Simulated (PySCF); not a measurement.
**Polarisability and C₆ of Rf⁸²⁺ (rutherfordium, charge +82)**

[Ar] 3d4, high-spin 5D determinant. Computed with PySCF 2.14 in an even-tempered Gaussian basis (16 s from 31 bohr⁻², ratio 2.5; 10 p from 40 bohr⁻², ratio 2.5; 7 d from 40 bohr⁻², ratio 2.5; 4 f from 140 bohr⁻², ratio 2.7; 3 g from 220 bohr⁻², ratio 2.7), with no relativity, point nucleus. Coupled (time-dependent) response in atomic units; α is the mean over directions.

```json
{"method": "UHF", "mean α (bohr³)": "0.001161", "α xx, yy, zz": "0.001214, 0.001214, 0.001053", "C₆ (like pair)": "2.951e-05", "S(−4)": "3.087e-06"}
{"method": "PBE0", "mean α (bohr³)": "0.001156", "α xx, yy, zz": "0.001211, 0.001211, 0.001046", "C₆ (like pair)": "2.941e-05", "S(−4)": "3.056e-06"}
```

S(−4) is the Cauchy moment in α(ω) = α(0) + S(−4) ω² + …

Spin-orbit coupling is absent.

α(iu) at UHF:

```csv
u (hartree),α(iu) (bohr³)
0,0.001160
3.00,0.001133
6.00,0.001061
12.0,0.0008563
18.0,0.0006693
24.0,0.0005342
30.0,0.0004424
45.0,0.0003191
60.0,0.0002625
90.0,0.0002098
150,0.0001594
```

For an ion, C₆ is the dispersion term alone; charge-induced terms of lower order in 1/R come first.

The components differ because the open shell of this determinant is not spherical; for a pure term their mean is the scalar polarisability.

A non-relativistic calculation at this Z misses sizeable relativistic shifts. Spin-orbit coupling is strong in this species (close to jj coupling), so the high-spin LS determinant is a model state, not a physical level.
